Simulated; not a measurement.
MgEt2 (C₄H₁₀Mg). Total charge 0; singlet. Geometry PBE-D4/def2-SVP.

```xyz
15

C    -1.553    1.238    0.766
C    -2.203    0.776    2.084
C     1.561   -1.235   -0.761
C     2.196   -0.778   -2.087
Mg    0.005    0.001    0.005
H    -2.333    1.334   -0.025
H    -1.148    2.269    0.886
H    -3.011    1.459    2.434
H    -2.664   -0.232    1.997
H    -1.469    0.713    2.917
H     1.158   -2.269   -0.872
H     2.349   -1.326    0.023
H     3.003   -1.460   -2.443
H     1.453   -0.720   -2.913
H     2.656    0.231   -2.010
```

B3LYP takes the VWN-RPA correlation. Another isomer (singlet) lies 0.28 eV lower at PBE0-D4/def2-TZVP; other spin states weren't run for this one.

Q: Estimate the orbital energies around the gap (eV) with PBE-D4/def2-SVP, PBE-D4/def2-TZVP, B3LYP-D4/def2-TZVP, PBE0-D4/def2-SVP, PBE0-D4/def2-TZVP.

A: 
| orbital | PBE-D4/def2-SVP | PBE-D4/def2-TZVP | B3LYP-D4/def2-TZVP | PBE0-D4/def2-SVP | PBE0-D4/def2-TZVP |
| --- | --- | --- | --- | --- | --- |
| HOMO−9 | -9.92 | -10.01 | -11.31 | -11.53 | -11.58 |
| HOMO−8 | -9.90 | -10.00 | -11.30 | -11.51 | -11.57 |
| HOMO−7 | -9.44 | -9.52 | -10.80 | -11.02 | -11.06 |
| HOMO−6 | -9.39 | -9.47 | -10.74 | -10.97 | -11.00 |
| HOMO−5 | -8.31 | -8.37 | -9.52 | -9.75 | -9.76 |
| HOMO−4 | -8.28 | -8.34 | -9.50 | -9.73 | -9.74 |
| HOMO−3 | -7.58 | -7.67 | -8.87 | -9.00 | -9.05 |
| HOMO−2 | -7.57 | -7.66 | -8.86 | -8.99 | -9.04 |
| HOMO−1 | -5.82 | -5.88 | -6.89 | -7.03 | -7.06 |
| HOMO | -4.75 | -4.79 | -5.72 | -5.91 | -5.91 |
| LUMO | -1.04 | -1.22 | -0.81 | -0.41 | -0.57 |
| LUMO+1 | -0.67 | -0.74 | -0.31 | -0.02 | -0.07 |
| LUMO+2 | -0.54 | -0.59 | -0.15 | 0.11 | 0.07 |
| LUMO+3 | 1.46 | 0.95 | 1.38 | 2.28 | 1.71 |
| LUMO+4 | 1.75 | 1.19 | 1.64 | 2.58 | 1.97 |
| LUMO+5 | 2.51 | 1.86 | 2.28 | 3.31 | 2.58 |

Wall-clock times with 15 atoms in the input: PBE-D4/def2-SVP single point, 1.8 s; PBE0-D4/def2-SVP single point, 2.1 s; PBE-D4/def2-TZVP single point, 3.6 s; B3LYP-D4/def2-TZVP single point, 3.9 s; PBE0-D4/def2-TZVP single point, 4.8 s. They ran on 4 threads of Arm Neoverse N1. Launch command: `dft run in.yaml --threads 4 --pin off --events-out ev --progress --plain --max-ram 4787MiB`. The times give a sense of scale, and aren't a controlled comparison. The hosts were shared, so the times are rough. The program was a development build.
